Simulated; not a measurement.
Reactions of `OB1CC1`.

Computed with an electronic-structure code on PBE0-D4/def2-TZVP structures; ΔE is electronic, products minus reactants. CCSD(T)/CBS adds triple-zeta CCSD(T) − MP2 to the extrapolated MP2 energy (def2 sets, frozen cores). This one scheme is used for every species. Elements past krypton have def2 core potentials. For As, Br, Ga, Zr outer-core shells are correlated without core-valence functions, which leaves a few kJ/mol of doubt a bond. Scalar relativity is left out up to krypton. One conformer a species, not always the lowest. Close contacts that the SMILES don't draw, and that count in the energies: O···B 1.75 Å in `BC(C)=O`.

| reaction | MP2/CBS(def2) (eV) | CCSD(T)/CBS(def2) (eV) |
| --- | --- | --- |
| `OB1CC1` → `BC(C)=O` | 1.30 | 1.22 |
| `OB1CC1` + `[CH3][GaH][B]1CS1` → `[CH3][GaH][B]1CC1` + `OB1CS1` | 0.18 | 0.17 |
| `OB1CC1` + `OC[AsH2]` → `[AsH2]CB1CC1` + `OO` | 3.52 | 3.43 |
| `OB1CC1` + `[NH2][Zr]([Cl])([Cl])[Cl]` → `ClB1CC1` + `[NH2][Zr]([OH])([Cl])[Cl]` | 0.63 | 0.64 |
| `OB1CC1` + `[CH3][GaH2]` → `[CH3][GaH][B]1CC1` + H₂O | 1.04 | 1.03 |
| `OB1CC1` + `C[SiH2]B[SiH3]` → `[SiH3]BB1CC1` + `C[SiH2]O` | -0.36 | -0.29 |
| `OB1CC1` + `[AlH3]` → `[AlH2][B]1CC1` + H₂O | 1.22 | 1.18 |
| `OB1CC1` + `[CH3][Al]([AlH2])[SiH3]` → `[AlH2][B]1CC1` + `[CH3][Al]([OH])[SiH3]` | -0.33 | -0.24 |
| `OB1CC1` + `C=C(O)Br` → `BrB1CC1` + `C=C(O)O` | 0.28 | 0.26 |
| `OB1CC1` + `B[SiH2]N[SiH3]` → `BB1CC1` + `O[SiH2]N[SiH3]` | -0.45 | -0.39 |

Largest T1 diagnostic: 0.017, for `BC(C)=O`.

Wall times of runs on species here (3 to 13 atoms): PBE0-D4/def2-TZVP relaxation (26 runs), 0.8 s to 2.3 min each on 2 to 4 threads, plus one NVIDIA H100 GPU for 2 of the runs; PBE0-D4/def2-TZVP vibrational analysis (21 runs), 0.8 s to 5.7 min each on 2 to 4 threads, plus one NVIDIA H100 GPU for one of the runs. They ran on various AMD EPYC, Arm Neoverse and Intel Xeon processors (where recorded). Some hosts and some GPUs were shared, so the times are rough. The program was a development build.
